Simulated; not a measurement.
Results of a calculation; reference values are marked as such.
All-electron atom: Yb LIX in [He] 2s2 2p5 3s2 4f1 (not the ground configuration).

Level of theory: non-relativistic Kohn-Sham, BLYP, spin-polarised, spherical densities, point nucleus; open shells are filled with parallel spins first (spin-orbit coupling, left out, can overturn this in heavy ions); relativity is left out, which matters for an element this heavy (a radial shooting solver on a logarithmic mesh with Libxc functionals).

Energy parts (eV):
part                      energy
total                 -251585.45
kinetic                251569.63
electron-nucleus      -520030.95
Hartree                 20031.08
exchange-correlation    -3155.21

Orbitals (lengths in bohr, moments of r in powers of bohr; r(90%) holds 90 % of the orbital's charge):
orbital  occ.  eigenvalue (eV)      <r^2>  r(90%)
1s up       1        -61705.76  0.0006252  0.0384
1s down     1        -61692.37  0.0006249  0.0384
2s up       1        -13749.65   0.009424   0.137
2s down     1        -13729.42   0.009434   0.137
2p up       3        -13439.70   0.006932   0.122
2p down     2        -13414.77   0.006943   0.122
3s up       1        -5745.984    0.04998   0.303
3s down     1        -5732.125    0.04996   0.303
3p up       0        -5630.810    0.04490   0.291
3p down     0        -5617.035    0.04489   0.291
4s up       0        -3131.425     0.1636   0.535
4s down     0        -3124.508     0.1653   0.538
4f up       1        -2964.780    0.09983   0.434
4f down     0        -2952.581     0.1004   0.435

The highest occupied level is 4f up at -2964.8 eV. The configuration is held as typed, so some empty levels lie below it. Spin moment in Bohr magnetons: 2. Summed over all electrons, <r^2> = 0.2546 bohr^2, which gives a Langevin (diamagnetic) susceptibility term of -0.202 x 10^-6 cm^3/mol. Virial ratio -V/T = 2.00006. The electron density at the nucleus is 2.466e+05 e/bohr^3. The density falls to 0.001 e/bohr^3 at r = 0.76 bohr. The spin density at the nucleus is -16.77 e/bohr^3 (1s -33.98, 2s 21.32, 3s -4.11).

The run behind this needed 0.09 s of wall time on one thread (processor not recorded).
